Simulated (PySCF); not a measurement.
C₃H₅FOSi, SMILES C#C[Si@H](O)CF.

Geometry optimised at PBE0-D3(BJ)/def2-SVP. The structure was generated by enumeration; whether it is a known compound was not checked. The values are those of a single conformer.

Two levels are set side by side: PBE/def2-TZVP (PySCF) and CAM-B3LYP/def2-TZVP (PySCF). Same geometry, gas phase. Differences are taken from unrounded values.

```json
[
 {"quantity": "orbital gap (eV)", "CAM-B3LYP": "9.90"},
 {"quantity": "highest occupied level (eV)", "CAM-B3LYP": "-9.56"},
 {"quantity": "lowest empty level (eV)", "CAM-B3LYP": "0.34"},
 {"quantity": "dipole moment (D)", "CAM-B3LYP": "2.21"},
 {"quantity": "mean polarisability (bohr³)", "CAM-B3LYP": "60.0"}
]
```

Question: What does PBE give, and how far is it from CAM-B3LYP? (The exact figures need the calculation; the answer reports its results.)

Answer: 
```json
[
 {"quantity": "orbital gap (eV)", "PBE": "5.21", "PBE minus CAM-B3LYP": "-4.69"},
 {"quantity": "highest occupied level (eV)", "PBE": "-6.84", "PBE minus CAM-B3LYP": "2.72"},
 {"quantity": "lowest empty level (eV)", "PBE": "-1.63", "PBE minus CAM-B3LYP": "-1.97"},
 {"quantity": "dipole moment (D)", "PBE": "2.01", "PBE minus CAM-B3LYP": "-0.20"},
 {"quantity": "mean polarisability (bohr³)", "PBE": "63.5", "PBE minus CAM-B3LYP": "3.4"}
]
```

Without exact exchange PBE keeps part of each electron's self-repulsion, which lifts occupied levels and narrows the gap. PBE's more diffuse valence density responds more strongly to a field. Differences between two approximate levels are no errors against the true value.

Rough cost on one machine, each run with all the roots and properties that it gave: CAM-B3LYP against PBE within a factor of 2.
